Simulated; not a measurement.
A geometry relaxed with r2SCAN-D4/def2-TZVP, charge 0, multiplicity 1:

```xyz
4

C     -0.1500     0.0046     0.0040
Se     1.5956    -0.0489    -0.0426
H     -0.7514    -0.9018     0.0099
H     -0.6942     0.9461     0.0287
```

Q: Write the SMILES and the bond lengths and angles.

A: `C=[Se]`
Bonded distances (Å): C1–Se2 1.747, C1–H3 1.088, C1–H4 1.088. Angles (°): Se2–C1–H3 121.8, Se2–C1–H4 121.8, H3–C1–H4 116.4.
